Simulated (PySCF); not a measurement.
Cl₄V (SMILES [Cl][V]([Cl])([Cl])[Cl]), doublet, at a GFN2-xTB geometry (such geometries of metal compounds can be far from the true shape).

The PySCF input:
```python
from pyscf import gto, scf, dft

mol = gto.M(
    atom='''
V     0.00000000    0.00000000    0.00000000
Cl    1.68640898   -0.39049992   -1.07430154
Cl    0.63181644    0.30687967    1.91238648
Cl   -0.90946576    1.55036739   -0.95907361
Cl   -1.40875965   -1.46674714    0.12098867
''',
    basis='cc-pvdz',
    spin=1,
    verbose=4,
)

mf = dft.UKS(mol)
mf.xc = 'r2scan'
mf.kernel()
```

Question: What does this run give for the total energy, nuclear repulsion energy, number of basis functions, dipole moment, HOMO energy, Mulliken (on the basis functions themselves) charges in atom order?

Answer: 
total energy: -2784.910335 Ha
nuclear repulsion energy: 682.5421 Eh
number of basis functions: 115
dipole moment: 0.00 D
HOMO energy: -5.93 eV
Mulliken (on the basis functions themselves) charges in atom order: V1 0.30, Cl2 -0.08, Cl3 -0.08, Cl4 -0.08, Cl5 -0.08

These values belong to the state on which the SCF converged, which isn't shown to be the lowest.
